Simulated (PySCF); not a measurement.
**Steps of a relaxation of Dy(CH3)3**

Dy(CH3)3 (singlet in the valence; each metal's 4f electrons, 9 of them, lie in its core potential, out of spins and levels). PySCF 2.14.0, RKS PBE0, Dy lcecp-1-SVP with ECP55, C def2-SVP, H def2-SVP; non-relativistic Hamiltonian with scalar-relativistic core potentials where named; density fitting; no spin-orbit coupling. Origin of the start: displaced along the imaginary mode. Columns: position (Å) and force (eV/Å). Energies are counted from the last step; some of the 20 steps are shown. Forces carry noise of the integration grid, about 0.01 to 0.03 eV/Å.

Run from Python with OMP_NUM_THREADS=2. Where DIIS fails, smearing, a level shift and second-order steps follow.
It took 3.2 min on 2 threads of Arm Neoverse V1, with other jobs on the host, from the converged density of the start.

```xyz
13
step 0  E = 0.143 eV
Dy    0.0000    0.0000   -0.0189     0.00    0.00   -0.07
C     2.3903   -0.0133    0.0690     0.39    0.01    0.02
H     2.8288    0.3533   -0.9005    -0.14   -0.15    0.41
H     2.8104    0.6711    0.8547    -0.14   -0.29   -0.34
H     2.8464   -1.0226    0.2500    -0.15    0.43   -0.07
C    -1.1836    2.0767    0.0690    -0.21    0.33    0.02
H    -1.7203    2.2732   -0.9005     0.21   -0.04    0.41
H    -1.9864    2.0983    0.8547     0.32    0.03   -0.34
H    -0.5375    2.9763    0.2500    -0.30   -0.35   -0.07
C    -1.2067   -2.0634    0.0690    -0.18   -0.34    0.02
H    -1.1084   -2.6264   -0.9005    -0.06    0.20    0.41
H    -0.8240   -2.7694    0.8547    -0.18    0.26   -0.34
H    -2.3088   -1.9537    0.2500     0.45   -0.09   -0.07
```

```xyz
13
step 6  E = 0.083 eV
Dy    0.0000    0.0000   -0.2433     0.00    0.00   -0.10
C     2.3745   -0.0121    0.0611    -0.05    0.01    0.00
H     2.8921    0.3247   -0.8636    -0.03   -0.01    0.02
H     2.7306    0.6792    0.8507    -0.02    0.00    0.00
H     2.8113   -1.0016    0.2997    -0.02    0.00    0.01
C    -1.1768    2.0624    0.0611     0.02   -0.05    0.00
H    -1.7273    2.3422   -0.8636     0.02   -0.02    0.02
H    -1.9535    2.0252    0.8507     0.00   -0.02    0.00
H    -0.5382    2.9354    0.2997     0.01   -0.02    0.01
C    -1.1977   -2.0503    0.0611     0.03    0.04    0.00
H    -1.1648   -2.6670   -0.8636     0.01    0.03    0.02
H    -0.7771   -2.7044    0.8507     0.01    0.01    0.00
H    -2.2731   -1.9338    0.2997     0.01    0.02    0.01
```

```xyz
13
step 13  E = 0.009 eV
Dy    0.0000    0.0000   -0.7454     0.00    0.00    0.04
C     2.2262   -0.0033    0.0352     0.08    0.03   -0.05
H     2.9287    0.2805   -0.7785     0.01   -0.02    0.06
H     2.4047    0.7214    0.8535    -0.03   -0.02   -0.02
H     2.5630   -0.9908    0.4051    -0.01    0.01    0.00
C    -1.1102    1.9296    0.0352    -0.07    0.06   -0.05
H    -1.7073    2.3961   -0.7785     0.01    0.02    0.06
H    -1.8271    1.7218    0.8535     0.03   -0.02   -0.02
H    -0.4234    2.7150    0.4051     0.00   -0.01    0.00
C    -1.1159   -1.9263    0.0352    -0.02   -0.09   -0.05
H    -1.2214   -2.6766   -0.7785    -0.02    0.00    0.06
H    -0.5776   -2.4432    0.8535     0.00    0.03   -0.02
H    -2.1395   -1.7242    0.4051     0.01    0.01    0.00
```

Problem. Where does the relaxation end?

Solution. It converges at step 19 in C3:
```xyz
13
step 19  E = 0
Dy    0.0000    0.0000   -0.8178
C     2.2136   -0.0001    0.0103
H     2.9912    0.2781   -0.7289
H     2.3147    0.7228    0.8431
H     2.5060   -0.9884    0.4149
C    -1.1067    1.9171    0.0103
H    -1.7364    2.4514   -0.7289
H    -1.7833    1.6432    0.8431
H    -0.3970    2.6644    0.4149
C    -1.1069   -1.9170    0.0103
H    -1.2548   -2.7295   -0.7289
H    -0.5314   -2.3660    0.8431
H    -2.1090   -1.6760    0.4149
```

Problem. How did the contacts change?

Solution. 
```tsv
contact	start (Å)	end (Å)
Dy1–C2 (CH3)	2.392	2.363
Dy1–C6 (CH3)	2.392	2.363
Dy1–C10 (CH3)	2.392	2.363
```


No frequency check is given that shows the relaxed geometry to be a minimum, and it was reached by following one of several unstable modes of a saddle point. An lcecp potential fixes the number of 4f electrons, so in runs with it no electron can move into or out of that shell.
